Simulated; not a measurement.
Values are calculated unless marked as measured or tabulated.
Removal energies from neutral neptunium, [Rn] 5f5 7s2, by Delta-SCF beside the eigenvalue of the level emptied. Level of theory: scalar-relativistic Kohn-Sham, PBE, spin-polarised, spherical densities, finite nucleus; Fermi nuclear charge, rms radius of each element as measured or else 0.836 A^(1/3) + 0.57 fm (a radial shooting solver on a logarithmic mesh with Libxc functionals). Open shells are filled with parallel spins first.

| removed from | final configuration | Delta-SCF (eV) | -eigenvalue (eV) |
|---|---|---|---|
| 7s | [Rn] 5f5 7s1 | 5.741 | 3.554 |
| 5f | [Rn] 5f4 7s2 | 7.236 | 2.183 |
| 6p | [Hg] 5f5 6p5 7s2 | 24.651 | 20.477 |
| 6s | [Xe] 4f14 5d10 5f5 6s1 6p6 7s2 | 49.954 | 45.274 |

Cost: 5 timed runs behind this took 0.43 to 0.46 s of wall time each (median 0.44 s), on one thread (processor not recorded).
